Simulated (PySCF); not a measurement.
Correlation energy of Fr⁺ (francium, charge +1)

Starting occupation: [Rn]. Calculation: PySCF 2.14, in dyall-v3z with one added diffuse shell each of s, p, d, f type (35s31p20d13f, 319 functions); X2C-1e with screened-nucleus spin-orbit coupling, Gaussian nucleus. Frozen: [Kr] 4d10 4f14; 26 electrons correlated; the 248 highest virtual spinors left out.

MP2 pair energies summed by pair of shells (mhartree):

```json
{"pair": "5d3/2-5d5/2", "energy": "-134.63", "share (%)": "17.1"}
{"pair": "5d5/2-5d5/2", "energy": "-98.48", "share (%)": "12.5"}
{"pair": "5d5/2-6p3/2", "energy": "-57.33", "share (%)": "7.3"}
{"pair": "6p3/2-6p3/2", "energy": "-46.29", "share (%)": "5.9"}
{"pair": "5d3/2-5d3/2", "energy": "-43.15", "share (%)": "5.5"}
{"pair": "6p1/2-6p3/2", "energy": "-40.73", "share (%)": "5.2"}
{"pair": "5d3/2-6p3/2", "energy": "-34.92", "share (%)": "4.4"}
{"pair": "5d5/2-5p3/2", "energy": "-32.55", "share (%)": "4.1"}
{"pair": "5d5/2-6p1/2", "energy": "-32.27", "share (%)": "4.1"}
{"pair": "5d5/2-6s1/2", "energy": "-27.74", "share (%)": "3.5"}
{"pair": "5d3/2-5p3/2", "energy": "-23.10", "share (%)": "2.9"}
{"pair": "5d3/2-6p1/2", "energy": "-21.79", "share (%)": "2.8"}
{"pair": "6p3/2-6s1/2", "energy": "-20.60", "share (%)": "2.6"}
{"pair": "5d3/2-6s1/2", "energy": "-17.86", "share (%)": "2.3"}
{"pair": "5d5/2-5p1/2", "energy": "-16.72", "share (%)": "2.1"}
{"pair": "5p3/2-5p3/2", "energy": "-14.43", "share (%)": "1.8"}
{"pair": "5p1/2-5p3/2", "energy": "-13.11", "share (%)": "1.7"}
{"pair": "5d5/2-5s1/2", "energy": "-12.37", "share (%)": "1.6"}
{"pair": "5d3/2-5p1/2", "energy": "-11.50", "share (%)": "1.5"}
{"pair": "6p1/2-6p1/2", "energy": "-10.59", "share (%)": "1.3"}
{"pair": "6p1/2-6s1/2", "energy": "-10.31", "share (%)": "1.3"}
{"pair": "5p3/2-5s1/2", "energy": "-9.02", "share (%)": "1.1"}
{"pair": "5d3/2-5s1/2", "energy": "-8.43", "share (%)": "1.1"}
{"pair": "5p3/2-6s1/2", "energy": "-7.51", "share (%)": "1.0"}
{"pair": "5p3/2-6p3/2", "energy": "-7.30", "share (%)": "0.9"}
{"pair": "5p3/2-6p1/2", "energy": "-5.56", "share (%)": "0.7"}
{"pair": "6s1/2-6s1/2", "energy": "-5.52", "share (%)": "0.7"}
{"pair": "5p1/2-5s1/2", "energy": "-4.73", "share (%)": "0.6"}
{"pair": "5p1/2-5p1/2", "energy": "-3.96", "share (%)": "0.5"}
{"pair": "5s1/2-5s1/2", "energy": "-2.92", "share (%)": "0.4"}
```

Total MP2 correlation energy: -786.86 mhartree.

The virtual space was cut to 106 spinors, which keep -722.35 of the -786.86 mhartree of MP2 correlation.

| level | correlation energy (mhartree) |
| --- | --- |
| CCSD | -664.46 |

Diagnostics: T1 = 0.0028, largest double amplitude 0.036.

Cost of the coupled-cluster step: 230 s of wall time on 8 threads of Intel(R) Xeon(R) Platinum 8175M CPU @ 2.50GHz (shared host), for 26 occupied and 106 virtual spinors.

Iterations:

```
Init t2, MP2 energy = -0.722352245512811
CCSD nocc = 26, nmo = 132
Init t2, MP2 energy = -0.722352245512811
Init E_corr(GCCSD) = -0.722352245512811
cycle = 1  E_corr(GCCSD) = -0.647910854443271  dE = 0.0744413911  norm(t1,t2) = 0.0606616
cycle = 2  E_corr(GCCSD) = -0.666414896164328  dE = -0.0185040417  norm(t1,t2) = 0.0122358
cycle = 3  E_corr(GCCSD) = -0.664167984675409  dE = 0.00224691149  norm(t1,t2) = 0.00272577
cycle = 4  E_corr(GCCSD) = -0.664462800666682  dE = -0.000294815991  norm(t1,t2) = 0.000605334
cycle = 5  E_corr(GCCSD) = -0.664472366138172  dE = -9.56547149e-06  norm(t1,t2) = 9.01779e-05
cycle = 6  E_corr(GCCSD) = -0.664464201272586  dE = 8.16486559e-06  norm(t1,t2) = 1.97854e-05
cycle = 7  E_corr(GCCSD) = -0.66446430318448  dE = -1.01911894e-07  norm(t1,t2) = 3.09232e-06
cycle = 8  E_corr(GCCSD) = -0.664464483730905  dE = -1.80546426e-07  norm(t1,t2) = 3.6067e-07
cycle = 9  E_corr(GCCSD) = -0.664464470804946  dE = 1.29259597e-08  norm(t1,t2) = 1.14627e-07
cycle = 10  E_corr(GCCSD) = -0.664464470187955  dE = 6.16991014e-10  norm(t1,t2) = 1.70804e-08
GCCSD converged
E(GCCSD) = -24296.14450862428  E_corr = -0.6644644701879547
```

The coupled-cluster values are those of the cut space; adding the MP2 remainder, -64.51 mhartree, estimates the full space.

This basis was not built for core-valence correlation, so the inner-shell part is incomplete.
